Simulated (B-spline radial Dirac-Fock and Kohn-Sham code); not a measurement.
These are calculated numbers from a radial finite-basis atomic code; the model is configuration-average Dirac-Fock orbitals.

Question: This computed X-ray form factor belongs to an atom or ion in its tabulated ground configuration. Which?

```
sin θ/λ (Å⁻¹)      f₀
          0.1  37.900
          0.2  37.603
         0.25  37.383
         0.35  36.808
          0.5  35.637
          0.7  33.608
          0.9  31.221
          1.1  28.675
          1.8  20.628
```

Answer: Am⁵⁷⁺, with 38 electrons in [Kr] 4d2. f₀ tends to the number of electrons as s goes to zero, which the first rows give only roughly, and the rate of fall reflects the nuclear charge, 95.

Question: This computed X-ray form factor belongs to an atom or ion in its tabulated ground configuration. Which?

```
sin θ/λ (Å⁻¹)     f₀
         0.05  9.986
          0.1  9.945
         0.25  9.661
          0.3  9.516
          0.8  7.175
          1.1  5.546
          1.2  5.046
          1.6  3.419
          1.8  2.839
```

Answer: V¹³⁺, with 10 electrons in [He] 2s2 2p6. f₀ tends to the number of electrons as s goes to zero, which the first rows give only roughly, and the rate of fall reflects the nuclear charge, 23.
